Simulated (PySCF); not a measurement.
## ¹⁹F chemical shifts

Averaged over atoms made equivalent by symmetry, fast rotation or ring inversion, isolated molecule, one conformer, relativity neglected. PBE0/pcSseg-1 with gauge-including orbitals; coordinates at the GFN2-xTB level; PySCF.

Shieldings were converted by a linear fit to measured shifts: ¹⁹F: δ = 146.13 − 0.903σ +14.6 on sp3 carbon (rms 6.0 ppm, 223 shifts, 7.0 ppm with the 5 outliers that the fit left out vs CFCl3, solution or neat liquid). Occasional misses reach two or three times the rms, and more in compound classes unlike the fitted ones.

Problem. Give the ¹⁹F shifts of `CO[C@@H]1[C@H](F)CCC(=O)[C@H]1F`, `C/C=C/OC(F)(F)CF`, `C[C@@H]1[C@@H](F)[C@@H]1OC(F)F`, `COC1(C(F)(F)F)CC1`, `C=CCOC(F)(F)CF`, `CO[C@@H]1[C@H](F)C(=O)CC[C@@H]1F`.

Solution. 
| compound | environment | δ (ppm) |
| --- | --- | --- |
| [CH3:1][O:2][C@@H:3]1[C@H:4]([F:5])[CH2:6][CH2:7][C:8](=[O:9])[C@H:10]1[F:11] | F11: fluorine on an sp3 carbon | -189.4 |
| [CH3:1][O:2][C@@H:3]1[C@H:4]([F:5])[CH2:6][CH2:7][C:8](=[O:9])[C@H:10]1[F:11] | F5: fluorine on an sp3 carbon | -196.4 |
| [CH3:1]/[CH:2]=[CH:3]/[O:4][C:5]([F:6])([F:7])[CH2:8][F:9] | F6/7: fluorine of a CF2 group (×2) | -80.0 |
| [CH3:1]/[CH:2]=[CH:3]/[O:4][C:5]([F:6])([F:7])[CH2:8][F:9] | F9: fluorine on an sp3 carbon | -239.2 |
| [CH3:1][C@@H:2]1[C@@H:3]([F:4])[C@@H:5]1[O:6][CH:7]([F:8])[F:9] | F8: fluorine of a CF2 group | -79.7 |
| [CH3:1][C@@H:2]1[C@@H:3]([F:4])[C@@H:5]1[O:6][CH:7]([F:8])[F:9] | F9: fluorine of a CF2 group | -83.4 |
| [CH3:1][C@@H:2]1[C@@H:3]([F:4])[C@@H:5]1[O:6][CH:7]([F:8])[F:9] | F4: fluorine on an sp3 carbon | -204.3 |
| COC1(C(F)(F)F)CC1 | fluorine of a CF3 group (×3) | -68.9 |
| [CH2:1]=[CH:2][CH2:3][O:4][C:5]([F:6])([F:7])[CH2:8][F:9] | F6/7: fluorine of a CF2 group (×2) | -90.8 |
| [CH2:1]=[CH:2][CH2:3][O:4][C:5]([F:6])([F:7])[CH2:8][F:9] | F9: fluorine on an sp3 carbon | -235.6 |
| [CH3:1][O:2][C@@H:3]1[C@H:4]([F:5])[C:6](=[O:7])[CH2:8][CH2:9][C@@H:10]1[F:11] | F11: fluorine on an sp3 carbon | -186.7 |
| [CH3:1][O:2][C@@H:3]1[C@H:4]([F:5])[C:6](=[O:7])[CH2:8][CH2:9][C@@H:10]1[F:11] | F5: fluorine on an sp3 carbon | -193.0 |

Time and hardware: 6 timed runs behind this (PBE0/pcSseg-1 NMR shielding; inputs of 16 to 21 atoms) needed 50 to 75 s of wall time each (median 62 s), on one thread of Arm Neoverse N1 or Arm Neoverse V1. The hosts were shared, so the times are rough.
